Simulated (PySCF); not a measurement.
**Structure elucidation problem**

An unknown has the formula C$_{7}$H$_{12}$BNO. Its calculated NMR data are:

¹H NMR (600 MHz, computed): δ 8.76 (d, 2H), 7.41 (t, 1H), 6.98 (m, 2H), 3.27 (s, 3H), 3.15 (br, 2H), 2.98 (t, 2H).

¹³C{¹H} NMR (computed): δ 142.3 (CH, 2C), 130.5 (CH), 118.6 (CH, 2C), 75.9 (CH2), 62.7 (CH3).

Calculated, not measured (PySCF 2.14): σ from GIAO-KT2/pcSseg-1, geometry: PBE0-D3(BJ)/def2-SVP. No relativistic terms, equivalent nuclei averaged, single conformer, in vacuum.

References, each an isolated molecule treated in the same way: TMS for ¹H, ¹³C.

**Question.** What is the structure?

**Answer.** 
5 carbon signals for 7 carbons: some carbons are equivalent by symmetry or fast rotation. Carbon types of the structure: 5 × CH, 1 × CH2, 1 × CH3, leaving 2 H on heteroatoms. δC 142.3: aromatic CH next to a ring nitrogen; the adjacent pyridine-type nitrogen withdraws density from it. δC 130.5, 118.6: aromatic CH. δC 75.9: sp3 CH2 bonded to B and O; pulled downfield by the heteroatom. δC 62.7: methyl carbon bonded to O; the inductive effect lowers its shielding. δH 8.76: hydrogen on an aromatic CH next to a ring nitrogen; ring current plus the neighbouring ring nitrogen. δH 7.41, 6.98: hydrogen on an aromatic CH; it sits in the deshielding region of the aromatic ring current. δH 3.27: hydrogen on a methyl carbon bonded to O; its carbon carries O, which withdraws density.

The compound is SMILES C1=[N+]([BH2-]COC)C=CC=C1.

The shifts were computed for this structure.

Hydrogens on boron are broadened and split by ¹¹B (spin 3/2, 80 %) and 10B (spin 3). A carbon bonded to boron is broadened by the quadrupolar boron nucleus and is often missing from a measured spectrum. Shifts are as computed. Against solution values, carbons near 30 ppm lie about +2 ppm off and those near 130 ppm about -5 ppm. Of 1309 compounds with measured shifts, 239 miss one by over three times the rms of a fit or turn the order of signals round; such compounds aren't used in these exercises. No couplings were computed; multiplicities are counted from neighbouring protons, with m where these are inequivalent, close in shift, in a saturated or five-membered ring or joined by F or P, and br s for small geminal =CH2 splittings.

The KT2/pcSseg-1 NMR shielding run behind this (22 atoms in its input) took 65 s (wall time) on one thread of Arm Neoverse V2, with a peak memory of 0.94 GiB. The host was shared with other jobs.
